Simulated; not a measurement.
## Redistribution: C2H2BrF + C2H3ClF2 → C2H2ClF + C2H3BrF2

Gas-phase species: C2H2BrF `C=C(F)Br`, singlet; C2H3ClF2 `FCC(F)Cl`, singlet; C2H2ClF (fluorochloroethylene) `C=C(F)Cl`, singlet; C2H3BrF2 `FCC(F)Br`, singlet. The partners trade Br for Cl; both sit on C, so the bond types are kept.

Shapes, held fixed at every level: PBE0-D4/def2-TZVP. Flexible molecules stand in one conformer, not always the lowest. Programs: an electronic-structure code. Electronic energies: no zero-point or thermal term.

**Question.** Estimate ΔE of this reaction.

**Answer.** The highest level, CCSD(T)/def2-TZVPP, gives ΔE = +3.3 kJ/mol; the levels span +1.9 to +3.7. That is about zero within the method's error. The column of differences is taken from that level and isn't an error. No measured value is set beside it here. Relativity is left out for Br. Outer-core shells of Br are correlated, in sets that cover them unevenly.

```tsv
level	kind	ΔE (kJ/mol)	less CCSD(T)/def2-TZVPP
HF/def2-TZVPP	Hartree–Fock	+3.0	-0.3
B3LYP-D4/def2-TZVPP	global hybrid	+1.9	-1.4
PBE0-D4/def2-TZVPP	global hybrid	+2.1	-1.2
B2PLYP/def2-TZVPP	double hybrid	+3.0	-0.3
MP2/def2-TZVPP	perturbation theory	+3.7	+0.4
CCSD/def2-TZVPP	coupled cluster or CI	+3.2	-0.1
CCSD(T)/def2-TZVPP	coupled cluster or CI	+3.3	0.0
```

Timing: 18 timed runs behind this (inputs of 6 to 8 atoms) took 2 s to 2.5 min of wall time each (median 6.3 s), on 2 to 4 threads of AMD EPYC 7B13 (where recorded), plus one NVIDIA H100 GPU for one of the runs. Some hosts and some GPUs were shared, and the program was a development build.
